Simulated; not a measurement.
Charge is removed step by step from the 4d (averaged over the sub-levels emptied) level of the lawrencium ion Lr53+, starting from [Kr] 4d10 4f4. Calculated with a radial shooting solver on a logarithmic mesh with Libxc functionals: Dirac Kohn-Sham, PBE, spin-unpolarised, spherical densities, point nucleus; open shells are shared between the two j in proportion to 2j + 1.

| removed (e) | E - E(0) (eV) | eigenvalue (eV) | E minus straight line (eV) |
|---|---|---|---|
| 0 | 0.000 | -3396.6 | 0.000 |
| 0.25 | 851.72 | -3417.1 | -7.715 |
| 0.5 | 1708.6 | -3437.7 | -10.293 |
| 0.75 | 2570.6 | -3458.3 | -7.725 |
| 1 | 3437.7 | -3478.9 | 0.000 |

Removing the whole electron costs 3437.7 eV by Delta-SCF, against 3396.6 eV from minus the eigenvalue at the starting occupation. Slater's transition state (half an electron removed) gives 3437.7 eV. Integrating minus the eigenvalue over the occupation (Janak's theorem) gives 3437.7 eV. The mean slope of the eigenvalue, de/dn, is 82.3 eV per electron.

Time and hardware: 5 timed runs behind this took 0.11 s of wall time each, on one thread (processor not recorded).
